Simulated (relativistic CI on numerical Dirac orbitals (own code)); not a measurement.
## Calculated levels, Bh LXVI

Method of calculation: Dirac-Coulomb-Breit CI, separate exchange-only KLI orbitals for each configuration, QED by a radiative potential, unscaled Slater integrals (own radial code, finite nucleus).

CI space (outside the closed core [Ar] 3d10): 4s2 4p6 4d6, 4s2 4p6 4d5 4f, 4s2 4p5 4d7, 4s2 4p5 4d6 4f, 4s 4p6 4d7, 4s 4p6 4d6 4f, 4s2 4p6 4d5 5s, 4s2 4p6 4d4 4f 5s, 4s2 4p6 4d5 5d, 4s2 4p6 4d5 6s, 4s 4p6 4d6 5s, 4p6 4d8, 4p5 4d9, 4p5 4d8 4f, 4s2 4p6 4d4 5s2, 4s2 4p6 4d3 4f 5s2, 4s2 4p5 4d4 4f 5s2, 4s 4p6 4d4 4f 5s2. Double excitations out of closed p, d and f shells are left out; levels of such configurations are missing from the list, as are those of other unlisted configurations, and high levels can miss mixing partners.

The lowest level is 4s2 4p6 4d6 3F_4, with 42 % of that term; Hund's rules for 4s2 4p6 4d6 give 5D with J = 4, of which the calculation keeps J, while another term leads.

```tsv
No.	Configuration	Term	J	E (cm⁻¹)	%	Next component (%)	Lifetime (s)
1	4s2 4p6 4d6	3F	4	0	42	23 5D	
2	4s2 4p6 4d6	3P	2	46845	35	23 3D	3.63e+01
3	4s2 4p6 4d6	3P	0	168416	59	31 1S	7.97e-02
4	4s2 4p6 4d6	5D	3	952152	52	30 3F	4.77e-08
5	4s2 4p6 4d6	5D	4	952859	46	23 3H	5.52e-08
6	4s2 4p6 4d6	5D	1	982887	39	31 3P	4.08e-08
7	4s2 4p6 4d6	3G	5	998026	62	37 3H	2.53e-07
8	4s2 4p6 4d6	3H	6	998223	62	37 1I	2.47e-04
9	4s2 4p6 4d6	3F	2	1042055	46	27 3P	8.92e-08
10	4s2 4p6 4d6	3D	3	1051525	34	24 3G	1.59e-07
11	4s2 4p6 4d6	3P	0	1095932	52	41 1S	7.16e-06
12	4s2 4p6 4d6	3P	1	1133685	75	19 3D	1.12e-07
13	4s2 4p6 4d6	1G	4	1134198	50	25 3F	3.38e-06
14	4s2 4p6 4d6	3F	3	1140085	59	35 1F	2.34e-07
15	4s2 4p6 4d6	1D	2	1144045	30	25 3P	6.56e-07
16	4s2 4p6 4d6	5D	2	1935697	66	20 3P	2.42e-08
17	4s2 4p6 4d6	5D	0	1951461	67	30 1S	2.15e-08
18	4s2 4p6 4d6	3H	4	1966455	41	33 3F	3.18e-08
19	4s2 4p6 4d6	5D	3	1980268	38	19 3G	3.28e-08
20	4s2 4p6 4d6	3H	5	1991030	62	37 3G	5.21e-08
21	4s2 4p6 4d6	1I	6	2009155	62	37 3H	9.33e-08
22	4s2 4p6 4d6	3F	3	2032636	43	34 3G	4.69e-08
23	4s2 4p6 4d6	3D	1	2036094	51	37 3P	3.83e-08
24	4s2 4p6 4d6	1G	4	2051342	47	40 3G	6.73e-08
25	4s2 4p6 4d6	3F	2	2060513	35	30 3P	5.88e-08
26	4s2 4p6 4d6	3F	2	2132653	61	24 3P	3.74e-08
27	4s2 4p6 4d6	3F	4	2155127	62	33 1G	6.26e-08
28	4s2 4p6 4d6	1D	2	2248049	70	12 3P	7.51e-08
29	4s2 4p6 4d6	1S	0	2356268	76	23 3P	5.93e-08
30	4s2 4p6 4d5 4f	3H°	4	2806206	22	20 3G°	6.60e-11
```

Energies count from the lowest computed level; ° marks odd parity; lifetimes are radiative, by E1, M1, E2, M2, E3 decay to levels of this space only.

The mean weight of the leading LS term, summed over parents, in these 30 levels is 52 %, and that of the leading jj configuration (from the same eigenvectors) 99 %, so jj coupling describes them better and the LS labels are nominal.

At this charge energies of transitions that change n are usually good to better than 1 %, and those within a shell (Δn = 0) to a few per cent.

LS names give the leading component of a level, which can be under half, so a name can repeat, a term be missing and a line seem to break the LS rules.

Time and hardware: the calculation behind this took 9.3 s (wall time) on one thread of Arm Neoverse V2. The host was shared with other jobs, which can slow a run.
